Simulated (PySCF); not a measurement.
Ga2(mu-OMe)2(F)4 (C2H6F4Ga2O2), SMILES C[O][Ga]([F])[F].C[O][Ga]([F])[F] (of the two monomers; the molecule is their bridged dimer), neutral, multiplicity 1.

Geometry: B3LYP-D3(BJ)/def2-SVP. The isomer is the one that the SMILES or the coordinates give; other isomers of the formula were not compared. One conformer was computed; it need not be the lowest.

Level of theory: PBE0/def2-SVP (PySCF).

The molecule is in vacuum.

```
Item                                                                                                              Result
---------------------------------------------------------------------------------------------  -------------------------
total energy                                                                                         -4477.51220 hartree
point group                                                                                                          C2h
highest occupied level                                                                                          -9.81 eV
lowest empty level                                                                                              -1.37 eV
orbital gap                                                                                                      8.44 eV
dipole moment                                                                                                     0.00 D
quadrupole, principal values (traceless, Buckingham form, about the centre of nuclear charge)  -19.41, -12.08, 31.49 D·Å
mean static polarisability                                                                          63.9 bohr³ (9.47 Å³)
polarisability, principal values                                                                  55.4, 64.8, 71.6 bohr³
```
